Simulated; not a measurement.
Excited configurations of the dubnium ion Db2+: one electron is placed in a higher orbital outside [Rn] 5f14 6d2. The ground configuration is [Rn] 5f14 6d2 7s1. Method: scalar-relativistic Kohn-Sham, PBE, spin-polarised, spherical densities, finite nucleus; open shells are filled with parallel spins first (spin-orbit coupling, left out, can overturn this in heavy ions); Fermi nuclear charge, rms radius 5.96 fm (estimated from 0.836 A^(1/3) + 0.57 fm); computed with a radial shooting solver on a logarithmic mesh with Libxc functionals. Excitation = E - E(ground); binding = E(ion) - E, where the ion is the core of charge +3; n* = 3/sqrt(2 binding) in atomic units, and the quantum defect is n - n*.

outer orbital	excitation (eV)	binding (eV)	n*	eigenvalue (eV)	<r> (bohr)
6f	16.806	8.412	3.815	-6.566	5.288
7p	8.279	16.939	2.689	-14.178	3.595
7d	15.070	10.148	3.474	-8.477	5.393
7f	19.582	5.636	4.661	-4.684	9.315

The Delta-SCF ionisation energy is 25.218 eV (NIST Atomic Spectra Database: 23 eV, theoretical). Self-interaction in the functional shifts the binding energies and quantum defects, so they are the method's values and not measured ones. Open shells are spherical and high-spin; term and fine-structure splittings are not resolved. Spin-orbit splitting is averaged out at the scalar-relativistic level.

Cost: 6 timed runs behind this took 0.42 to 0.46 s of wall time each (median 0.44 s), on one thread (processor not recorded).
